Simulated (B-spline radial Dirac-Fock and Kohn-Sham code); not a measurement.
These are calculated numbers from an atomic code on a B-spline grid; the model is Dirac-Fock ΔSCF + Breit + QED. Free atoms and ions in their tabulated ground configurations, energies from the vacuum level.

Q: Order these levels by binding energy, lowest first.
A. Dy⁵⁺ 3p3/2
B. Ta⁵⁺ 3s
C. Hs⁴⁺ 4s
D. Au²⁺ 3s
E. Lu⁴⁺ 3p1/2
F. Hs⁺ 4p1/2

A: A (1760.8 eV), E (2329.2 eV), F (2415.3 eV), C (2684.4 eV), B (2783.3 eV), D (3464.5 eV).
